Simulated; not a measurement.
Reactions of Ge3H12Si2 (`[SiH3][GeH2][GeH2][SiH2][GeH3]`).

Program: an electronic-structure code. Geometries: PBE0-D4/def2-TZVP. ΔE: electronic, gas phase. CCSD(T)/CBS adds triple-zeta CCSD(T) − MP2 to the extrapolated MP2 energy (def2 sets, frozen cores). This one scheme is used for every species, atoms too. DFT in def2-TZVPP. Open shells (•) are unrestricted, without spin–orbit coupling. Spin–orbit coupling would lower the free atoms: a little for Si; clearly for Ge. def2 core potentials past Kr. For Ge, In outer-core shells are correlated without core-valence functions, so the limit isn't a true one: a few kJ/mol of doubt a bond, and 10 to 20 or more in all where bonds break to atoms. Scalar relativity is left out up to krypton. Each species was taken in one conformer, which may not be the lowest.

| reaction | PBE-D4 (kcal/mol) |
| --- | --- |
| `[SiH3][GeH2][GeH2][SiH2][GeH3]` → `[GeH3][SiH2][GeH2][GeH3]` + `[SiH2]` | 65.0 |
| `[SiH3][GeH2][GeH2][SiH2][GeH3]` + `OC(O)(O)F` → `OC(O)(F)O[SiH3]` + `[GeH3][SiH2][GeH2][GeH3]` | -9.7 |
| `[SiH3][GeH2][GeH2][SiH2][GeH3]` + `[OH][In]([SH])[O][SiH3]` → `[SiH3][O][In]([SH])[O][SiH3]` + `[GeH3][SiH2][GeH2][GeH3]` | -12.0 |
| `[SiH3][GeH2][GeH2][SiH2][GeH3]` + GeH₄ → `[SiH3][GeH2][GeH2][GeH3]` + `[SiH3][GeH3]` | -0.5 |
| `[SiH3][GeH2][GeH2][SiH2][GeH3]` + `FCF` → `F[CH](F)[GeH2][SiH3]` + `[GeH3][SiH2][GeH3]` | 19.7 |
| `[SiH3][GeH2][GeH2][SiH2][GeH3]` + BH₃ → `[BH2][GeH2][SiH3]` + `[GeH3][SiH2][GeH3]` | 9.5 |
| `[SiH3][GeH2][GeH2][SiH2][GeH3]` + GeH₄ → `[GeH3][SiH2][GeH2][GeH3]` + `[SiH3][GeH3]` | 2.0 |
| `[SiH3][GeH2][GeH2][SiH2][GeH3]` → 3 Ge• + 12 H• + 2 Si• | 1090.2 |
| `[SiH3][GeH2][GeH2][SiH2][GeH3]` + H₂ → `[GeH3][SiH2][GeH2][GeH3]` + SiH₄ | 3.5 |
| `[SiH3][GeH2][GeH2][SiH2][GeH3]` + H–F → `[F][GeH2][SiH3]` + `[GeH3][SiH2][GeH3]` | 0.9 |

(1) Give the CCSD(T)/CBS values in the same order. (Best estimate.)

Largest T1 diagnostic: 0.016, for `[OH][In]([SH])[O][SiH3]`.

## Answers

(1) The calculation gave: 62.7, -14.2, -17.9, -1.3, 20.7, 11.0, 2.1, 1115.3, 1.5, 1.3 kcal/mol.

Wall times of runs on species here (2 to 17 atoms): PBE-D4/def2-TZVPP single point (19 runs), 0.1 to 8.5 s each on 2 to 4 threads, plus one NVIDIA H100 GPU for 4 of the runs; PBE0-D4/def2-TZVP vibrational analysis (15 runs), 0.15 s to 5.2 min each on 2 to 4 threads, plus one NVIDIA H100 GPU for 2 of the runs. They ran on various AMD EPYC and Intel Xeon processors (where recorded). Some hosts and some GPUs were shared, and the program was a development build.
